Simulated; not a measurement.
Neutral meitnerium, configuration [Rn] 5f14 6d(up 3.5, down 3.5) 7s(up 1, down 1) (fractional occupations, a model configuration). Calculated with a radial shooting solver on a logarithmic mesh with Libxc functionals: scalar-relativistic Kohn-Sham, PBE, spin-polarised, spherical densities, point nucleus.

Radial electron density D(r) = 4 pi r^2 rho(r):

```
   r/bohr * D(r) (the largest magnitude, 226, reaches the edge; | marks zero)
0.0004619 |     *
 0.000542 |       *
 0.000631 |        *
0.0007405 |          *
 0.000862 |            *
 0.001012 |              *
 0.001178 |                *
 0.001382 |                   *
 0.001609 |                     *
 0.001888 |                         *
 0.002198 |                            *
 0.002579 |                               *
 0.003003 |                                  *
 0.003524 |                                    *
 0.004135 |                                       *
 0.004814 |                                        *
 0.005649 |                                        *
 0.006577 |                                        *
 0.007718 |                                      *
 0.008985 |                                     *
  0.01054 |                                   *
  0.01227 |                                  *
   0.0144 |                                  *
  0.01677 |                                     *
  0.01968 |                                         *
  0.02291 |                                              *
  0.02688 |                                                   *
  0.03155 |                                                      *
  0.03673 |                                                     *
   0.0431 |                                                 *
  0.05018 |                                            *
  0.05888 |                                          *
  0.06855 |                                             *
  0.08044 |                                                   *
  0.09365 |                                                      *
   0.1099 |                                                  *
   0.1279 |                                           *
   0.1501 |                                    *
   0.1762 |                                     *
   0.2051 |                                        *
   0.2407 |                                        *
   0.2802 |                                 *
   0.3288 |                       *
   0.3828 |                 *
   0.4492 |                *
    0.523 |                *
   0.6137 |              *
   0.7145 |           *
   0.8384 |        *
   0.9761 |      *
    1.145 |    *
    1.344 |  *
    1.565 | *
    1.836 | *
    2.138 |*
    2.509 |*
    2.921 *
    3.427 *
     3.99 *
    4.682 *
    5.451 *
    6.397 *
    7.447 *
    8.739 *
```

D(r) has 5 maxima, at r = 0.00560, 0.0323, 0.0944, 0.222, 0.515 bohr, and minima at 0.0128, 0.0575, 0.161, 0.428 bohr, inside which lie 1.78, 10.52, 30.32, 62.85 electrons.

The run behind this took 3.8 s (wall time) on one thread (processor not recorded).
